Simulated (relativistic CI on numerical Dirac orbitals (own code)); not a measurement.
# Cf47+: computed level list

Calculated at this level of theory: Dirac-Coulomb-Breit CI, KLI orbitals optimised for each configuration, a model potential for QED, unscaled Slater integrals (own radial code, finite nucleus).

CI space (outside the closed core [Ar] 3d10 4p6 4d10): 4s²4f⁵, 4s²4f⁴5s, 4s²4f⁴5p, 4s²4f³5s², 4s4f⁶, 4s²4f³5s5p, 4s²4f³5p², 4s²4f⁴6s. Levels of other configurations are missing.

The lowest level is 4s²4f⁵ ⁴G°5/2, with 36 % of that term; Hund's rules for 4s²4f⁵ give ⁶H° with J = 5/2, of which the calculation keeps J, while another term leads.

```
No.  Configuration  Term     J  E (cm⁻¹)   %  Landé g  jj configuration (%)
  1         4s²4f⁵   ⁴G°   5/2         0  36    0.726          4f5/2^5 (94)
  2         4s²4f⁵   ⁶H°   7/2    124467  44    0.961    4f5/2^4 4f7/2 (95)
  3         4s²4f⁵   ⁶H°   5/2    137859  32    0.909    4f5/2^4 4f7/2 (91)
  4         4s²4f⁵   ⁴F°   3/2    145167  37    0.838    4f5/2^4 4f7/2 (96)
  5         4s²4f⁵   ⁶F°   1/2    160701  41   -0.118    4f5/2^4 4f7/2 (91)
  6         4s²4f⁵   ²L°  15/2    168642  28    0.990    4f5/2^4 4f7/2 (97)
  7         4s²4f⁵   ⁶H°   9/2    172570  29    1.006    4f5/2^4 4f7/2 (85)
  8         4s²4f⁵   ⁴I°  11/2    186511  22    1.005    4f5/2^4 4f7/2 (89)
  9         4s²4f⁵   ⁴L°  13/2    192284  20    0.998    4f5/2^4 4f7/2 (89)
 10         4s²4f⁵   ⁶F°   7/2    201898  23    1.099    4f5/2^4 4f7/2 (76)
 11         4s²4f⁵   ⁴G°   9/2    225843  17    1.107    4f5/2^4 4f7/2 (77)
 12         4s²4f⁵   ⁴P°   5/2    245826  20    1.289    4f5/2^4 4f7/2 (78)
 13         4s²4f⁵   ⁴G°  11/2    253405  27    1.137    4f5/2^4 4f7/2 (76)
 14         4s²4f⁵   ⁴P°   3/2    269890  28    1.546    4f5/2^4 4f7/2 (89)
 15         4s²4f⁵   ⁶H°   9/2    285697  28    1.010  4f5/2^3 4f7/2^2 (87)
 16         4s²4f⁵   ⁶F°   5/2    291774  31    0.905  4f5/2^3 4f7/2^2 (92)
 17         4s²4f⁵   ⁴M°  15/2    297766  35    1.062  4f5/2^3 4f7/2^2 (96)
 18         4s²4f⁵   ⁴F°   3/2    302234  49    0.746  4f5/2^3 4f7/2^2 (95)
 19         4s²4f⁵   ⁶H°  11/2    302257  40    1.033  4f5/2^3 4f7/2^2 (83)
 20         4s²4f⁵   ⁶H°  13/2    308318  34    1.048  4f5/2^3 4f7/2^2 (87)
 21         4s²4f⁵   ²P°   1/2    309590  54    0.228  4f5/2^3 4f7/2^2 (90)
 22         4s²4f⁵   ²G°   7/2    311130  25    1.011  4f5/2^3 4f7/2^2 (79)
 23         4s²4f⁵   ⁴M°  17/2    314607  54    1.014  4f5/2^3 4f7/2^2 (99)
 24         4s²4f⁵   ⁴G°   7/2    329960  38    1.001  4f5/2^3 4f7/2^2 (89)
 25         4s²4f⁵   ²D°   5/2    336685  20    1.111  4f5/2^3 4f7/2^2 (76)
 26         4s²4f⁵   ⁶F°   9/2    338867  28    1.059  4f5/2^3 4f7/2^2 (78)
 27         4s²4f⁵   ⁴L°  15/2    341822  50    1.000  4f5/2^3 4f7/2^2 (95)
 28         4s²4f⁵   ²N°  19/2    343018  35    1.029  4f5/2^3 4f7/2^2 (94)
 29         4s²4f⁵   ²N°  21/2    344860  46    1.033  4f5/2^3 4f7/2^2 (98)
 30         4s²4f⁵   ⁴H°   9/2    345193  31    1.042  4f5/2^3 4f7/2^2 (89)
 31         4s²4f⁵   ⁴D°   7/2    349887  29    1.319    4f5/2^4 4f7/2 (60)
 32         4s²4f⁵   ²M°  17/2    351305  50    0.999  4f5/2^3 4f7/2^2 (98)
 33         4s²4f⁵   ⁴P°   3/2    351379  37    1.511  4f5/2^3 4f7/2^2 (89)
 34         4s²4f⁵   ⁴H°  11/2    352703  24    1.040  4f5/2^3 4f7/2^2 (92)
 35         4s²4f⁵   ⁴K°  13/2    354491  45    0.991  4f5/2^3 4f7/2^2 (94)
 36         4s²4f⁵   ²K°  13/2    358752  32    1.029  4f5/2^3 4f7/2^2 (95)
 37         4s²4f⁵   ⁴G°   5/2    369745  38    0.851  4f5/2^3 4f7/2^2 (89)
 38         4s²4f⁵   ⁴F°   9/2    369977  24    1.062  4f5/2^3 4f7/2^2 (91)
 39         4s²4f⁵   ⁶F°  11/2    370848  27    1.089  4f5/2^3 4f7/2^2 (68)
 40         4s²4f⁵   ²K°  15/2    383309  39    1.072  4f5/2^3 4f7/2^2 (93)
 41         4s²4f⁵   ⁴D°   7/2    389690  24    1.114  4f5/2^3 4f7/2^2 (78)
 42         4s²4f⁵   ⁴G°   5/2    389944  38    1.118  4f5/2^3 4f7/2^2 (91)
 43         4s²4f⁵   ²H°  11/2    395086  41    1.005  4f5/2^3 4f7/2^2 (91)
 44         4s²4f⁵   ²D°   3/2    400853  26    1.276  4f5/2^3 4f7/2^2 (94)
 45         4s²4f⁵   ⁴H°   7/2    401134  27    0.946  4f5/2^3 4f7/2^2 (88)
```

Energies count from the lowest computed level; ° marks odd parity. Filled j subshells are mostly left out of the jj labels.

The mean weight of the leading LS term, summed over parents, in these 45 levels is 33 %, and that of the leading jj configuration (from the same eigenvectors) 88 %, so jj coupling describes them better and the LS labels are nominal.

At this charge energies of transitions that change n are usually good to better than 1 %, and those within a shell (Δn = 0) to a few per cent.

LS names give the leading component of a level, which can be under half, so a name can repeat, a term be missing and a line seem to break the LS rules.

Run time: the calculation behind this took 1.9 s of wall time on one thread (processor not recorded).
